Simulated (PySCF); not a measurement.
Highest harmonic wavenumber (cm⁻¹) of eight silicon and germanium compounds: PBE-D3(BJ) beside r2SCAN-D4, computed with PySCF for isolated molecules in the bases named; differences from unrounded values. The eight are the first of their class met in an unordered collection, after screening for sound electronic states; none was chosen by its value. Each level has its own optimised geometry.

```json
[
 {"molecule": "3-silyloxypropanenitrile (C3H7NOSi), SMILES N#CCCO[SiH3]", "basis": "def2-SVP", "r2SCAN-D4": "3117", "PBE-D3(BJ)": "…", "difference": "…"},
 {"molecule": "C3H6OSi, SMILES O[Si@H](C)C#C", "basis": "def2-SVP", "r2SCAN-D4": "3883", "PBE-D3(BJ)": "3765", "difference": "-118"},
 {"molecule": "ClFH5NSi2, SMILES N[Si@@H](Cl)[SiH2]F", "basis": "def2-SVP", "r2SCAN-D4": "3672", "PBE-D3(BJ)": "3582", "difference": "-90"},
 {"molecule": "CH6BClOSi, SMILES CB(Cl)O[SiH3]", "basis": "def2-SVP", "r2SCAN-D4": "3148", "PBE-D3(BJ)": "3079", "difference": "-69"},
 {"molecule": "FH5O3Si2, SMILES [Si](O)(O)(O)[SiH2]F", "basis": "def2-SVP", "r2SCAN-D4": "3884", "PBE-D3(BJ)": "…", "difference": "…"},
 {"molecule": "C4H6OSi, SMILES [SiH2]1C(CC=C1)=O", "basis": "def2-SVP", "r2SCAN-D4": "3185", "PBE-D3(BJ)": "3123", "difference": "-62"},
 {"molecule": "Si(Cl)2(F)(SiH3) (Cl2FH3Si2), SMILES [Si](Cl)(F)(Cl)[SiH3]", "basis": "def2-SVP", "r2SCAN-D4": "2244", "PBE-D3(BJ)": "2189", "difference": "-55"},
 {"molecule": "C3H13NSi2, SMILES CNC(C)([SiH3])[SiH3]", "basis": "def2-SVP", "r2SCAN-D4": "3488", "PBE-D3(BJ)": "…", "difference": "…"}
]
```

Problem. Complete the blanks. (An estimate is asked for; the answer gives what the named calculation found.)

Solution. 
- FH5O3Si2, SMILES [Si](O)(O)(O)[SiH2]F, PBE-D3(BJ): 3766
- FH5O3Si2, SMILES [Si](O)(O)(O)[SiH2]F, difference: -119
- 3-silyloxypropanenitrile (C3H7NOSi), SMILES N#CCCO[SiH3], PBE-D3(BJ): 3045
- 3-silyloxypropanenitrile (C3H7NOSi), SMILES N#CCCO[SiH3], difference: -73
- C3H13NSi2, SMILES CNC(C)([SiH3])[SiH3], PBE-D3(BJ): 3410
- C3H13NSi2, SMILES CNC(C)([SiH3])[SiH3], difference: -78

PBE-D3(BJ) lies below r2SCAN-D4 in 8 and above it in 0 of the eight; the mean signed difference is -83 and the largest -119 cm⁻¹.
